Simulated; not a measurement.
## A basis-limit estimate, worked out

An elementary step of CH6F2Si, closed shell (CH₄F₂Si ([CH3][SiH]([F])[F]) + H₂ → SiH₂F₂ ([F][SiH2][F]) + CH₄; bonds formed: Si1–H7, C2–H6; bonds broken: Si1–C2, H6–H7). “Start” is the structure reached by relaxing down from the saddle towards the reactants; PBE0-D4/def2-TZVP structures. The saddle:

```
10
angstrom
Si -0.6475 -0.3541 -0.6518
C 0.6598 0.2729 0.9041
F -0.0369 -1.2225 -1.8434
F -1.0194 -1.6027 0.3066
H -1.9518 0.3237 -0.6767
H 0.4543 0.7787 -0.3262
H 0.0251 0.9681 -1.3845
H -0.0716 0.3715 1.7040
H 1.2290 -0.6511 1.0015
H 1.3591 1.1155 0.9663
```

Program: an electronic-structure code. Basis: def2-TZVPP and def2-QZVPP. Cores are frozen in the correlated methods.

Energies in eV:

| quantity | saddle | start |
| --- | --- | --- |
| Hartree–Fock, triple zeta (X = 3) | -14402.52715 | -14406.15874 |
| Hartree–Fock, quadruple zeta (X = 4) | -14403.11530 | -14406.75341 |
| MP2 correlation, X = 3 | -23.21340 | -22.58544 |
| MP2 correlation, X = 4 | -25.18060 | -24.53489 |
| CCSD(T) correlation, X = 3 | -24.76022 | -24.13157 |

Problem. Work out the barrier at the basis limit: extrapolate Hartree–Fock as E(X) = E∞ + A exp(−7.88 √X) and the MP2 correlation as E(X) = E∞ + B X^−2.97 (the exponents that Neese and Valeev fitted for def2-TZVPP and QZVPP), then add CCSD(T) − MP2 in triple zeta.

Solution. Each step is linear, so take the differences first (saddle − start): Hartree–Fock 3.63159 (X = 3) and 3.63811 (X = 4); MP2 correlation -0.62796 and -0.64571; CCSD(T) correlation -0.62865.
Two points give E∞ = E(4) + w [E(4) − E(3)], with w = 1/(exp(7.88 (2 − √3)) − 1) = 0.1377 for Hartree–Fock and w = 1/((4/3)^2.97 − 1) = 0.7407 for the correlation.
Hartree–Fock: 3.63811 + 0.1377 × 0.00652 = 3.6390 eV.
MP2 correlation: -0.64571 + 0.7407 × (-0.01775) = -0.6589 eV.
CCSD(T) − MP2: -0.62865 − (-0.62796) = -0.0007 eV.
Sum: 3.6390 + (-0.6589) + (-0.0007) = 2.9794 eV, or 68.71 kcal/mol. Plain CCSD(T) in triple zeta gives 3.0029 eV, so the larger basis shifts the result by -0.0235 eV.

T1 diagnostic: at most 0.012.

Labels in which every atom is bracketed show which atoms are joined, not bond orders.

For scale, one of the runs: CCSD(T)/def2-TZVPP, 219 basis functions, launched by `dft run in.yaml --threads 4 --pin off --events-out ev --progress --plain --max-ram 9574MiB`. Time: 82 s of wall clock on 4 CPU threads of an Arm Neoverse V1; the host was shared. Peak host memory: 3.4 GiB.
